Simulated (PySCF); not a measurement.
Here is a job for PySCF.
```python
from pyscf import gto, scf, dft

mol = gto.Mole()
mol.atom = '''
    Ge    0.00156420    0.00038405    0.05289050
    H    -0.06808960   -1.28693347   -0.83567441
    H     0.01803519    1.27464401   -0.85682148
'''
mol.basis = '6-311g**'
mol.spin = 2
mol.verbose = 4
mol.build()

mf = dft.UKS(mol)
mf.xc = 'b3lyp'
mf.kernel()
```

Problem. What does this run give for the HOMO energy, <S^2>, number of basis functions?

Solution. 
```
Property                      Value
-------------------------  --------
HOMO energy                -5.24 eV
<S^2>                         2.001
number of basis functions        56
```

These values belong to the state on which the SCF converged, which isn't shown to be the lowest.
